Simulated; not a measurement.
Values are calculated unless marked as measured or tabulated.
All-electron atom: Ba4+ in [Kr] 4d9.5 5s2 5p4.5 (fractional occupations, a model configuration). Code: a radial shooting solver on a logarithmic mesh with Libxc functionals. Model: Dirac Kohn-Sham, PBE, spin-unpolarised, spherical densities, finite nucleus; open shells are shared between the two j in proportion to 2j + 1; Fermi nuclear charge, rms radius 4.8378 fm.

Unscreened Slater integrals over Kohn-Sham orbitals (cm^-1). Large and small components are both included.

integral,value
"F0(5p3/2,5p3/2)",111130
"F2(5p3/2,5p3/2)",60585
"F0(5p3/2,5p1/2)",113050
"G2(5p3/2,5p1/2)",61288
"F0(5p3/2,5s1/2)",117850
"G1(5p3/2,5s1/2)",79069
"F0(5p3/2,4d5/2)",137480
"F2(5p3/2,4d5/2)",41063
"G1(5p3/2,4d5/2)",12010
"G3(5p3/2,4d5/2)",11717
"F0(5p1/2,5p1/2)",115110
"F0(5p1/2,5s1/2)",120300
"G1(5p1/2,5s1/2)",82797
"F0(5p1/2,4d5/2)",141760
"G3(5p1/2,4d5/2)",13019
"F0(5s1/2,5s1/2)",126510
"F0(5s1/2,4d5/2)",153400
"G2(5s1/2,4d5/2)",18193
"F0(4d5/2,4d5/2)",248620
"F2(4d5/2,4d5/2)",126690
"F4(4d5/2,4d5/2)",84681

Time and hardware: the calculation behind this took 0.16 s on one thread (processor not recorded).
